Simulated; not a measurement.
**Nudged elastic band run: CH$_{2}$AlNO**

Input:

```yaml
crystal:
  periodic: [false, false, false]
  atoms:
    - { symbol: "N", position_ang: [1.109329, -0.892015, -1.076706] }
    - { symbol: C, position_ang: [0.363189, -0.309415, -0.27157] }
    - { symbol: O, position_ang: [0.302133, -0.539689, 1.088565] }
    - { symbol: Al, position_ang: [-0.856516, 0.706192, 0.750279] }
    - { symbol: H, position_ang: [0.969997, -0.549357, -2.016183] }
    - { symbol: H, position_ang: [-1.888133, 1.584284, 1.525616] }
basis:
  gaussian: { orbitals: "6-31G*" }
hamiltonian:
  xc: { name: BHLYP }
neb:
  order_check: false
  images: 9
  f_tol: 0.05
  max_iterations: 40
  initial_path: idpp
  final_atoms:
    - { symbol: "N", position_ang: [0.77245321, -0.45268875, -1.53663426] }
    - { symbol: C, position_ang: [0.18184131, -0.07446234, -0.51193311] }
    - { symbol: O, position_ang: [0.32929225, -0.50867866, 0.81751069] }
    - { symbol: Al, position_ang: [-0.88681371, 0.72722226, 0.79524699] }
    - { symbol: H, position_ang: [1.44905261, -1.18299676, -1.32184067] }
    - { symbol: H, position_ang: [-1.84582667, 1.49160425, 1.75765137] }
```

Command:

```bash
$ dft run input.yaml --threads 1 --pin off --max-ram 2048MiB --backend cpu --events-out ev --progress --plain --runs-dir out
```

Output, in part (warnings, iteration lines, the closing report on the highest movable image, with atoms numbered from 0):

```
NEB end point (image 0): max|allowed force component| = 1.042e-2 eV/Å (the criterion of neb.relax_end_points is 1.000e-2)
NEB end point (image 10): max|allowed force component| = 1.040e-2 eV/Å (the criterion of neb.relax_end_points is 1.000e-2)
NEB iter   1: max|band force component| = 2.469e0 eV/Å  barrier→ = 1.4036 eV  barrier← = 1.3952 eV  Δτ_max = 0.0960 Å  (312 SCF iters)
NEB iter   2: max|band force component| = 1.703e0 eV/Å  barrier→ = 1.2407 eV  barrier← = 1.2323 eV  Δτ_max = 0.1626 Å  (303 SCF iters)
NEB iter   3: max|band force component| = 1.227e0 eV/Å  barrier→ = 1.0326 eV  barrier← = 1.0241 eV  Δτ_max = 0.1089 Å  (301 SCF iters)
NEB iter   4: max|band force component| = 4.900e-1 eV/Å  barrier→ = 0.9451 eV  barrier← = 0.9367 eV  CI = image 5  Δτ_max = 0.0639 Å  (300 SCF iters)
NEB iter   5: max|band force component| = 2.628e-1 eV/Å  barrier→ = 0.9429 eV  barrier← = 0.9345 eV  CI = image 5  Δτ_max = 0.0334 Å  (303 SCF iters)
NEB iter   6: max|band force component| = 1.394e-1 eV/Å  barrier→ = 0.9343 eV  barrier← = 0.9259 eV  CI = image 5  Δτ_max = 0.0329 Å  (295 SCF iters)
NEB iter   7: max|band force component| = 1.437e-1 eV/Å  barrier→ = 0.9273 eV  barrier← = 0.9188 eV  CI = image 5  Δτ_max = 0.0282 Å  (283 SCF iters)
NEB iter   8: max|band force component| = 1.307e-1 eV/Å  barrier→ = 0.9208 eV  barrier← = 0.9123 eV  CI = image 5  Δτ_max = 0.0253 Å  (281 SCF iters)
NEB iter   9: max|band force component| = 1.150e-1 eV/Å  barrier→ = 0.9157 eV  barrier← = 0.9073 eV  CI = image 5  Δτ_max = 0.0193 Å  (281 SCF iters)
NEB iter  10: max|band force component| = 5.582e-2 eV/Å  barrier→ = 0.9129 eV  barrier← = 0.9044 eV  CI = image 5  Δτ_max = 0.0146 Å  (277 SCF iters)
NEB iter  11: max|band force component| = 5.330e-2 eV/Å  barrier→ = 0.9114 eV  barrier← = 0.9030 eV  CI = image 5  Δτ_max = 0.0107 Å  (265 SCF iters)
NEB iter  12: max|band force component| = 9.254e-2 eV/Å  barrier→ = 0.9109 eV  barrier← = 0.9025 eV  CI = image 5  Δτ_max = 0.0054 Å  (258 SCF iters)
NEB iter  13: max|band force component| = 3.187e-2 eV/Å  barrier→ = 0.9106 eV  barrier← = 0.9022 eV  CI = image 5  Δτ_max = 0.0054 Å  (233 SCF iters)
NEB iter  14: max|band force component| = 4.161e-2 eV/Å  barrier→ = 0.9104 eV  barrier← = 0.9020 eV  CI = image 5  Δτ_max = 0.0000 Å  (283 SCF iters)
Total energy: -11198.13035060 eV, -411.5237000192 hartree
Atom 0 at     0.809837    -0.727445    -1.274221 Å, force     0.011514     0.026194    -0.000183 eV/Å
Atom 1 at     0.236214    -0.206959    -0.359242 Å, force    -0.000172    -0.020815     0.006157 eV/Å
Atom 2 at     0.519908    -0.163526     0.995465 Å, force     0.001452    -0.000439    -0.003870 eV/Å
Atom 3 at    -0.971516     0.733524     0.817399 Å, force    -0.006051     0.006852    -0.003607 eV/Å
Atom 4 at     1.307500    -1.112294    -2.028508 Å, force    -0.007401    -0.011108    -0.000568 eV/Å
Atom 5 at    -1.901943     1.476699     1.849107 Å, force     0.000658    -0.000684     0.002070 eV/Å
Dipole moment:    -0.325073     0.195932    -0.157365 e Å
```

It converged. The band force fell under the threshold earlier too, but the program's further tests of the path sent the band on. A vibrational analysis at the climbing image gives one clearly imaginary mode, 988i cm⁻¹: a first-order saddle point.

Final band (atoms are numbered from 1 in the order of the input):

| image | path coordinate (Å) | energy (kcal/mol) | angle H5–N1–C2 (°) |
| --- | --- | --- | --- |
| 0 | 0.00 | 0.0 | 111 |
| 1 | 0.19 | 0.7 | 115 |
| 2 | 0.39 | 3.2 | 123 |
| 3 | 0.58 | 8.5 | 136 |
| 4 | 0.78 | 16.7 | 157 |
| 5 | 0.97 | 21.0 | 177 |
| 6 | 1.16 | 17.4 | 158 |
| 7 | 1.34 | 10.4 | 140 |
| 8 | 1.52 | 4.6 | 127 |
| 9 | 1.70 | 1.2 | 118 |
| 10 | 1.89 | 0.2 | 111 |

Time of the run: 4.1 min on 1 thread of Intel(R) Xeon(R) 6975P-C (Granite Rapids), with other jobs on the host, peak memory 0.14 GiB.
